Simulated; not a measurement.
Results at the PBE0-D4/def2-TZVP geometry: HOMO–LUMO gap (PBE0/def2-TZVPP) 6.48 eV; HOMO–LUMO gap (PBE/def2-TZVPP) 4.38 eV; HOMO–LUMO gap (B3LYP/def2-TZVPP) 6.04 eV.

Each molecule was computed in one conformer, which needn't be the lowest.

Which molecule gave them?
A. `ClB1CC1`
B. `C[SiH2]C(F)Cl`
C. `O=C[O][GeH3]`
D. `SP1BN1`

D. The others give `O=C[O][GeH3]`: 8.34, 5.52, 7.79; `C[SiH2]C(F)Cl`: 8.35, 5.97, 7.87; `ClB1CC1`: 6.13, 3.83, 5.73.

B3LYP here is the variant with VWN-RPA as its local correlation; programs differ in this.

Wall-clock times of runs on species here: PBE0-D4/def2-TZVP vibrational analysis (3 runs), 85 s to 1.8 min each. They ran on 2 threads of Arm Neoverse V1 or Intel Xeon 6975P-C. Shared hosts; development build.
